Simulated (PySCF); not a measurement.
Multinuclear NMR of C4H11F3OSi2

Geometry (Å), atoms numbered from 1 in this order:
```xyz
21

C    -1.5124   -1.5927    0.0168
C    -0.9616   -0.1647    0.0703
C    -1.6847    0.7556   -0.9148
O     0.4001   -0.2131   -0.1999
Si    1.6379    0.8133    0.0951
Si    3.2794   -0.2892   -1.0656
C    -1.1819    0.3782    1.4895
F    -0.8203    1.6629    1.6158
F    -2.4737    0.3180    1.8536
F    -0.4948   -0.3057    2.4119
H    -2.5763   -1.6036    0.2370
H    -1.3425   -1.9953   -0.9776
H    -0.9876   -2.2151    0.7381
H    -1.2665    1.7580   -0.8618
H    -1.5456    0.3715   -1.9217
H    -2.7466    0.7966   -0.6858
H     1.2900    2.1629   -0.3787
H     1.8541    0.9704    1.5382
H     2.9924   -0.4913   -2.4913
H     4.5036    0.5140   -1.0085
H     3.6282   -1.6133   -0.5403
```

[PySCF 2.14.0 with density-fitted response routines: coordinates at the GFN2-xTB level; shielding tensors at PBE0/pcSseg-1 (GIAO); no relativistic terms; fast rotation and ring inversion assumed for equivalent nuclei; single conformer; no solvent]

Problem. Predict the 19F NMR data.

Solution. 
```json
{"atoms": "F8/F9/F10", "environment": "fluorine of a CF3 group", "σ (ppm)": "267.3", "δ (ppm)": "-80.5"}
```

Shieldings were converted by a linear fit to measured shifts: 19F: δ = 146.13 − 0.903σ +14.6 on sp3 carbon (rms 6.0 ppm, 223 shifts, 7.0 ppm with the 5 outliers that the fit left out vs CFCl3, solution or neat liquid). Occasional misses reach two or three times the rms, and more in compound classes unlike the fitted ones.

On a 300 MHz spectrometer 19F resonates near 282.3 MHz, so 1 ppm is 282.3 Hz.

Problem. What are the 29Si shifts?

Solution. 
```
atoms                   environment  σ (ppm)  δ (ppm)
  Si5  silicon bonded to O, Si, 2 H    378.2    -30.9
  Si6     silicon bonded to Si, 3 H    469.0   -105.5
```

Shieldings were converted by a linear fit to measured shifts: 29Si (scatter 8.9 ppm rms, 25.8 ppm with the 6 outliers that the fit left out vs TMS, solution or neat liquid). A few per cent of atoms miss by over 2 rms, more outside the fitted compound classes.

On a 600 MHz spectrometer 29Si resonates near 119.2 MHz, so 1 ppm is 119.2 Hz.

Problem. Where does 17O resonate?

Solution. 
| atoms | environment | σ (ppm) | δ (ppm) |
| --- | --- | --- | --- |
| O4 | oxygen bonded to C, Si | 300.8 | -7.3 |

Shieldings were converted by a linear fit to measured shifts: 17O (scatter 10.7 ppm rms, 12.2 ppm with the 3 outliers that the fit left out vs liquid water, solution or neat liquid). A few per cent of atoms miss by over 2 rms, more outside the fitted compound classes.

On a 400 MHz spectrometer 17O resonates near 54.2 MHz, so 1 ppm is 54.2 Hz.

Run time: the PBE0/pcSseg-1 NMR shielding run behind this (21 atoms in its input) took 75 s (wall time) on one thread of Arm Neoverse V2, with a peak memory of 1.1 GiB. The host was shared with other jobs, which can slow a run.
